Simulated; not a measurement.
## Ligand exchange: SiH(CH3)3 + C2H3IO → SiH(CH3)2I + C3H6O

Species: SiH(CH3)3 (trimethylsilane), singlet; C2H3IO (acetyl iodide) `CC(=O)I`, singlet; SiH(CH3)2I, singlet; C3H6O (acetone) `CC(C)=O`, singlet. The partners trade CH3 for I: Si–CH3 and C–I bonds give way to Si–I and C–CH3.

Shapes, held fixed at every level: PBE0-D4/def2-TZVP. Programs: an electronic-structure code. The zero-point and thermal change to 298 K, harmonic and unscaled (PBE0-D4/def2-TZVP), is +4.6 kJ/mol.

(1) Estimate ΔH(298 K) of this reaction.

## Answers

(1) The highest level, CCSD(T)/def2-TZVPP, gives ΔH(298 K) = -80.4 kJ/mol; the levels span -118.7 to -70.1. The column of differences is taken from that level and isn't an error. No measured value is set beside it here. For atoms past krypton def2 sets carry core potentials with scalar relativity. Outer-core shells of I are correlated, in sets that cover them unevenly.

| level | kind | ΔH(298 K) (kJ/mol) | less CCSD(T)/def2-TZVPP |
| --- | --- | --- | --- |
| HF/def2-SVP | Hartree–Fock | -118.7 | -38.3 |
| SPW92/def2-TZVPP | LDA | -70.1 | +10.3 |
| BHLYP-D4/def2-TZVPP | global hybrid | -92.8 | -12.4 |
| MP2/def2-SVP | perturbation theory | -85.7 | -5.3 |
| MP2/def2-TZVPP | perturbation theory | -79.9 | +0.5 |
| CCSD/def2-TZVPP | coupled cluster or CI | -88.0 | -7.6 |
| CCSD(T)/def2-TZVPP | coupled cluster or CI | -80.4 | 0.0 |

Timing: 20 timed runs behind this (inputs of 7 to 14 atoms) took 0.8 s to 4.1 min of wall time each (median 5.9 s), on 2 to 4 threads of Arm Neoverse V1 or Arm Neoverse V2 (where recorded). Of these: BHLYP-D4/def2-TZVPP single point (4 runs), 2.2 to 4.8 s each; CCSD(T)/def2-TZVPP single point (4 runs), 68 s to 3.9 min each. Each time covers all that its run computed. Some hosts were shared with other jobs. The program was a development build.
